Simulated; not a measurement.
Isolated molecules relaxed with PBE0-D4/def2-TZVP; ΔE leaves out vibrations. CCSD(T)/CBS is the MP2 limit (def2-TZVPP, def2-QZVPP) plus CCSD(T) − MP2 in def2-TZVPP, frozen cores. This one scheme is used for every species. DFT in def2-TZVPP. One conformer a species, not always the lowest.

Reaction (formal exchange of groups at the Si–C bond): `B[SiH2]C(=N)O` + `CS[SiH3]` → `B[SiH2]CS[SiH3]` + `N=CO`

| level | ΔE (eV) |
| --- | --- |
| r2SCAN-D4 | -0.16 |
| ωB97X-V | -0.16 |
| ωB97M-V | -0.18 |
| PBE | -0.13 |
| r2SCAN | -0.15 |
| HF/def2-TZVPP | -0.14 |
| SCS-MP2/def2-QZVPP | -0.17 |
| CCSD/CBS(def2) | -0.18 |

Q: What does CCSD(T)/CBS give? (Best estimate.)

A: The calculation gave: -0.18 eV. The listed levels differ from it by 0.02, 0.02, 0.00, 0.05, 0.03, 0.04, 0.01, 0.00 eV.

Largest T1 diagnostic among the species: 0.014.

In def2-TZVPP, CCSD(T) changes the Hartree–Fock value by −0.04 eV (the triples alone add −0.00 eV) and MP2 changes it by −0.06 eV. The D4 term adds −0.05 eV with B3LYP and −0.03 eV with PBE0; it sums over pairs of atoms, weighted by their polarisabilities, and B3LYP, whose exchange is more repulsive, gets the larger term. From PBE to PBE0 (25 % exact exchange), in def2-TZVPP and without D4, ΔE moves by −0.03 eV.

B3LYP here is the variant with VWN-RPA as its local correlation; programs differ in this.

CCSD(T)/CBS has its own doubt, a few kJ/mol and more with outer-core shells, so smaller differences from it don't rank the levels.

Wall times of runs on species here (6 to 14 atoms): PBE0-D4/def2-TZVPP single point (4 runs), 0.85 to 4.1 s each on 2 to 4 threads; wB97X-V/def2-TZVPP single point (4 runs), 2.7 to 11 s each on 2 to 4 threads; PBE0-D4/def2-TZVP relaxation (4 runs), 6.5 to 66 s each on 2 to 4 threads; CCSD(T)/def2-QZVPP single point, 9.2 min on 2 threads. They ran on Arm Neoverse V1 or Arm Neoverse V2. The hosts were shared, and the program was a development build.
